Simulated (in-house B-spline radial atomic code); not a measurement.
**RPA and G0W0 on wB97X: neutral francium**

Configuration [Rn] 7s1, highest spin, mean-field start wB97X. Computed with an all-electron radial atomic-structure program (B-spline basis): all electrons, scalar-relativistic (spin-free one-electron X2C), finite nucleus, each spin shell either full or empty, empty states to l = 9 with an (l + 1/2)⁻⁴ tail; G0W0 by contour deformation at full frequency.

Without the two-electron picture change, the correlation of inner shells comes somewhat too large for so heavy an element.

RPA overbinds a lone outer s electron by self-correlation, and G0W0 tends to as well.

Command:
```bash
python run_gw.py task.json out
```
Settings (radii: box in bohr, nucleus in fm):
```
Z                        87
electrons                87
configuration            [Rn] 7s1
hamiltonian              x2c
method                   wb97x
lmax                     9
rms_radius               5.6951
spin_polarised           True
box_radius               40
intervals                72
ion_configuration        [Xe] 4f14 5d10 6s2 6p6
```

Time taken, with all properties: 18 s on 1 thread of Intel(R) Xeon(R) Platinum 8488C, on a shared host.

Energies (hartree):

```
                                     term         value
                         mean-field total  -24266.65951
Hartree-Fock functional on these orbitals  -24258.55243
                      direct second order       -8.5278
                    second-order exchange         2.102
                         SOSEX correction        1.9942
```

Q: What is the RPA correlation energy, and what remains with SOSEX?

A: RPA gives -7.5756 hartree (-2.37 eV per electron); RPA + SOSEX gives -5.5814, and the second-order doubles -6.4258 hartree (no singles). SOSEX takes back 26 % of the RPA value.

Quasi-particle levels (eV):

```json
{"level": "7s up", "occupied": "yes", "mean field": "-3.785", "Σx - vxc": "0.21", "Σc": "?", "QP weight": "?", "G0W0": "?"}
{"level": "6p down", "occupied": "yes", "mean field": "-15.947", "Σx - vxc": "-0.56", "Σc": "-0.36", "QP weight": "0.879", "G0W0": "-16.860"}
```

G0W0 = mean field + (Σx - vxc) + Σc, with Σc (partial-wave tail included) taken at the quasi-particle energy. Only the outer levels were computed. Levels of low weight are left out.

Q: Where does G0W0 put 7s up?

A: At -4.256 eV, with Σc = -0.68 eV and a quasi-particle weight of 0.951. The tabulated removal energy is 4.073 eV (NIST, measured); the calculation leaves out spin-orbit coupling, Breit and QED terms, and what these don't explain is the method's own error.

Q: What does it cost to remove one electron (to [Xe] 4f14 5d10 6s2 6p6) by differences of total energies, each species on its own start (correlation terms add to the Hartree-Fock functional)?

A: wB97X 3.775 eV, Hartree-Fock functional 3.518 eV, + RPA 4.124 eV, + RPA + SOSEX 3.903 eV, + second order 4.168 eV. Tabulated: 4.073 eV (NIST, measured); the calculation leaves out spin-orbit coupling, Breit and QED terms, and what these don't explain is the method's own error.
